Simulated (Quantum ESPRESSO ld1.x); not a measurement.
The numbers below are computed, except where a source is named.
Successive ionisation energies (eV) of one element, from differences of total energies of ions in their ground configurations, starting at charge 88: 30386, 30876, 31367, 31859, 32352, 32842, 38165, 38610, 151882, 153679. Code: ld1.x of Quantum ESPRESSO 7.5. Model: scalar-relativistic Kohn-Sham, revPBE, spin-unpolarised, spherical densities, point nucleus. Which element is it?

Answer. Californium (Z = 98). The first species listed is Cf88+ in [Ne], the last Cf97+ in 1s1.

Timing: 10 timed runs behind this took 0.6 to 0.72 s of wall time each (median 0.65 s), on one thread of Intel Xeon at 2.6 GHz. The hosts were shared with other jobs.
